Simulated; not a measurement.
Species: the californium ion Cf2+. Configuration: [Hg] 5f10 6p5.5 7s0.5 (fractional occupations, a model configuration). All-electron calculation, Dirac Kohn-Sham, PW91, spin-unpolarised, spherical densities, point nucleus; open shells are shared between the two j in proportion to 2j + 1. Program: a radial shooting solver on a logarithmic mesh with Libxc functionals.

Normalised radial functions P(r) = r R(r) (large component), r in bohr:

r           6p1/2    5f5/2    5f7/2
0.001804   0.0270   0.0000   0.0000
0.002484   0.0362   0.0000   0.0000
0.003394   0.0486   0.0000   0.0000
0.004637   0.0656   0.0000   0.0000
0.006385   0.0888   0.0001   0.0000
0.008723   0.1175   0.0001   0.0001
0.01192    0.1501   0.0004   0.0003
0.01641    0.1797   0.0013   0.0010
0.02242    0.1891   0.0037   0.0030
0.03063    0.1545   0.0101   0.0086
0.04218    0.0494   0.0267   0.0235
0.05763   -0.1111   0.0643   0.0581
0.07873   -0.2463   0.1400   0.1290
0.1084    -0.2075   0.2701   0.2536
0.1481     0.0655   0.4265   0.4074
0.2023     0.3429   0.5211   0.5075
0.2787     0.2178   0.4040   0.4074
0.3807    -0.2879   0.0055   0.0307
0.5201    -0.5197  -0.5394  -0.5013
0.7162    -0.0053  -0.9393  -0.9077
0.9785     0.7334  -0.9787  -0.9678
1.337      0.9846  -0.7578  -0.7673
1.841      0.6926  -0.4613  -0.4816
2.515      0.2969  -0.2289  -0.2488
3.436      0.0741  -0.0879  -0.1010
4.731      0.0088  -0.0229  -0.0285
6.464      0.0005  -0.0037  -0.0051
8.831      0.0000  -0.0003  -0.0004

6p1/2: eigenvalue -50.566 eV, 4 radial nodes at r = 0.0468, 0.139, 0.322, 0.718 bohr, <r> = 1.45 bohr, 90 % of the charge inside 2.09 bohr. 5f5/2: eigenvalue -21.253 eV, 1 radial node at r = 0.382 bohr, <r> = 1.15 bohr, 90 % of the charge inside 1.85 bohr. 5f7/2: eigenvalue -19.605 eV, 1 radial node at r = 0.388 bohr, <r> = 1.19 bohr, 90 % of the charge inside 1.93 bohr.

The run behind this needed 0.24 s on one thread of Arm Neoverse V2. The host was shared with other jobs, which can slow a run.
